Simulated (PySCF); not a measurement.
**Electron correlation in Pu(86+) (plutonium, charge +86)**

[He] 2s2 2p4, high-spin 3P determinant. All numbers are calculated (PySCF 2.14, scalar relativity by spin-free X2C-1e, in an even-tempered Gaussian basis (18 s from 73 bohr⁻², ratio 2.2; 13 p from 95 bohr⁻², ratio 2.2; 5 d from 360 bohr⁻², ratio 2.4; 5 f from 540 bohr⁻², ratio 2.4; 4 g from 820 bohr⁻², ratio 2.4)). Frozen: nothing; 8 electrons correlated; the 8 highest virtual orbitals of each spin left out.

MP2 pair energies summed by pair of shells (mhartree):

```csv
pair,energy,share (%)
2s-2p,-111.33,29.2
2p-2p,-101.60,26.7
1s-1s,-80.33,21.1
1s-2p,-40.40,10.6
1s-2s,-28.96,7.6
2s-2s,-18.29,4.8
```

Total MP2 correlation energy: -380.92 mhartree.

At this charge the one-electron X2C treatment keeps the bare 1/r₁₂, with no two-electron picture change or Breit term. That inflates the 1s pair energies well beyond their four-component values; and a scalar Hamiltonian misses the large spin-orbit splitting of the p shells.

Spin-orbit coupling is strong in this species, so the high-spin LS determinant is a model state.
